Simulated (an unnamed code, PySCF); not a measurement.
CH₄BrFOSi, SMILES CO[SiH](F)Br.

Coordinates come from a PBE0-D3(BJ)/def2-SVP optimisation. The structure was generated by enumeration, and PubChem lists no compound with its InChIKey, so it may never have been made. One conformer was computed; it need not be the lowest.

Vertical ionisation energy (IE) and electron affinity (EA) in eV. Rows of orbital energies are one-electron estimates. Where ΔSCF, EOM or ADC give a negative EA the extra electron is unbound and the value depends on the basis.

```tsv
level	IE	EA
−ε(HOMO), −ε(LUMO), M06-2X/def2-TZVP (PySCF)	(withheld)	(withheld)
−ε(HOMO), −ε(LUMO), PBE/def2-TZVP (PySCF)	7.32	0.52
ΔSCF, PBE0/def2-SVPD (unnamed code), final states of multiplicity 2 and 2	10.91	-1.29
ΔSCF, PBE/def2-SVPD (unnamed code), final states of multiplicity 2 and 2	10.38	-1.07
```

Task: What belongs in the gaps? (The exact figures need the calculation; the answer reports its results.)

Result: 
- −ε(HOMO), −ε(LUMO), M06-2X/def2-TZVP (PySCF), IE: 10.07
- −ε(HOMO), −ε(LUMO), M06-2X/def2-TZVP (PySCF), EA: -1.24

Task: What vertical singlet–triplet gap does ΔSCF give with PBE0/def2-SVPD (unnamed code) and with PBE/def2-SVPD (unnamed code)? (An estimate is asked for; the answer gives what the named calculation found.)

Result: 7.17 and 6.66 eV (triplet above singlet where positive).
